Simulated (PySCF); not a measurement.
Unrelated species, one level of theory. Method: PySCF, TDDFT PBE0/def2-SVPD, vertical, gas phase, core orbitals frozen in the response. Geometries: PBE0-D3(BJ)/def2-SVP; one conformer of each isolated species. Triplets are in the Tamm–Dancoff approximation.

Question: Rank by computed lowest singlet excitation energy, lowest first.
A. `ClB(Cl)C1=CC=CC=C1`
B. `S1SSSSSSS1`
C. `C/C(=C/CF)CF`
D. `C[C@@H]1CO[C@@H](C#N)CO1`

Answer: B (4.11 eV), A (4.59 eV), D (6.40 eV), C (6.56 eV).

```json
{"SMILES": "S1SSSSSSS1", "S1 (eV)": "4.11", "gap (eV)": "5.35", "f (S1)": "0.000", "LUMO (eV)": "-2.41", "T1 (eV)": "3.60", "S1 mainly": "H-1/H→L/L+1 (98%)"}
{"SMILES": "ClB(Cl)c1ccccc1", "S1 (eV)": "4.59", "gap (eV)": "5.55", "f (S1)": "0.018", "LUMO (eV)": "-2.21", "T1 (eV)": "3.58", "S1 mainly": "H→L (91%)"}
{"SMILES": "C[C@@H]1CO[C@@H](C#N)CO1", "S1 (eV)": "6.40", "gap (eV)": "7.72", "f (S1)": "0.007", "LUMO (eV)": "0.06", "T1 (eV)": "6.03", "S1 mainly": "H→L (96%)"}
{"SMILES": "C/C(=C/CF)CF", "S1 (eV)": "6.56", "gap (eV)": "7.21", "f (S1)": "0.008", "LUMO (eV)": "0.00", "T1 (eV)": "–", "S1 mainly": "H→L+1 (94%)"}
```

H and L stand for HOMO and LUMO; a dash means that no computed state gives the value. A slash joins orbitals within 0.01 eV of each other, whose weights are summed (≥ marks a lower bound).

- `ClB(Cl)c1ccccc1`: Löwdin shares by element: HOMO carbon 81% or more (atoms not listed hold the other 19%); LUMO boron 27%, carbon 25% or more, chlorine 10% or more (atoms not listed hold the other 39%).
- `C[C@@H]1CO[C@@H](C#N)CO1`: Löwdin shares by element: HOMO oxygen 53%, carbon 18% or more (atoms not listed hold the other 29%); LUMO carbon 39% or more, nitrogen 32%, oxygen 10% or more (atoms not listed hold the other 20%).
- `C/C(=C/CF)CF`: Löwdin shares by element: HOMO carbon 76% or more (atoms not listed hold the other 24%); LUMO carbon 73% or more (atoms not listed hold the other 27%).

Cost: 4 timed runs behind this (TDDFT PBE0/def2-SVPD; inputs of 8 to 18 atoms) took 24 s to 3.1 min of wall time each, on one thread (processor not recorded).
